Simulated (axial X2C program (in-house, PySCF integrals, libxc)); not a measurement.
# LrO: properties at the nuclei

Computed with an in-house all-electron X2C program for linear molecules (integrals from PySCF): two-component X2C with atomic mean-field Coulomb and Gaunt terms, Gaussian nuclei, basis Lr dyall-cv3z, O dyall-av3z with contracted cores.

R = 1.848 Å (near the PBE0 minimum at charge 0 of the determinant lowest at the starting distance; the state shown can have its own minimum elsewhere).

Determinant lowest in the PBE0 search, Ω = 1/2 (⟨Sz⟩ = 0.49, ⟨Lz⟩ = 0.01 at PBE0), spin on the atoms Lr 0.45, O 0.04:

```json
{"level": "PBE0", "Eeff magnitude (GV/cm)": "236", "Ws magnitude Lr (kHz)": "928", "A∥/gI Lr (MHz)": "24800", "qzz Lr (a.u.)": "-12.28", "A∥/gI O (MHz)": "96", "qzz O (a.u.)": "-0.16", "μ (D)": "-5.96"}
{"level": "HF", "Eeff magnitude (GV/cm)": "300", "Ws magnitude Lr (kHz)": "1180", "A∥/gI Lr (MHz)": "27300", "qzz Lr (a.u.)": "-13.02", "A∥/gI O (MHz)": "60.6", "qzz O (a.u.)": "-0.55", "μ (D)": "-7.08"}
{"level": "BP86", "Eeff magnitude (GV/cm)": "199", "Ws magnitude Lr (kHz)": "784", "A∥/gI Lr (MHz)": "22600", "qzz Lr (a.u.)": "-12.62", "A∥/gI O (MHz)": "108", "qzz O (a.u.)": "-0.02", "μ (D)": "-5.31"}
{"level": "PBE", "Eeff magnitude (GV/cm)": "200", "Ws magnitude Lr (kHz)": "785", "A∥/gI Lr (MHz)": "22000", "qzz Lr (a.u.)": "-12.55", "A∥/gI O (MHz)": "109", "qzz O (a.u.)": "0.00", "μ (D)": "-5.33"}
{"level": "BHandHLYP", "Eeff magnitude (GV/cm)": "270", "Ws magnitude Lr (kHz)": "1060", "A∥/gI Lr (MHz)": "26500", "qzz Lr (a.u.)": "-12.44", "A∥/gI O (MHz)": "101", "qzz O (a.u.)": "-0.26", "μ (D)": "-6.47"}
```

Eeff is the effective electric field on the electron electric dipole moment in this Ω state and Ws the scalar–pseudoscalar constant of the nucleus named (defined with the proton number Z and per Ω); A∥ (defined per Ω) follows by multiplying with gI = μI/(I μN); qzz is the electric field gradient, eQq0 = 234.96 MHz × Q/barn × qzz; μ is positive if the O end (last atom) is positive. The operators were transformed with the bare-nucleus X2C matrices; with these basis sets, hyperfine constants and field gradients can be off by tens of per cent, and where levels differ in sign neither size nor sign is settled.

(1) With gI(17O) = -0.7575 (g factors from the IAEA table of nuclear moments by Stone), turn the PBE0 values of the first state into constants in MHz.

Each state is one determinant with collinear spin. Unrestricted Hartree–Fock can overshoot spin polarisation at the nuclei. The search compared states at one distance, so a state with another bond length can lie lower. Further determinants of the search, some of them spin-mixed, are not shown. Where a field gradient or hyperfine factor spreads by more than a factor of two over the levels, a constant derived from it is not to be relied on.

## Answers

(1) A∥(17O) = 96 × -0.7575 = -72.7 MHz.

The calculation behind this (2 atoms in its input) took 7.5 s of wall time on one thread of Arm Neoverse V1. The host was shared, so the time is rough.
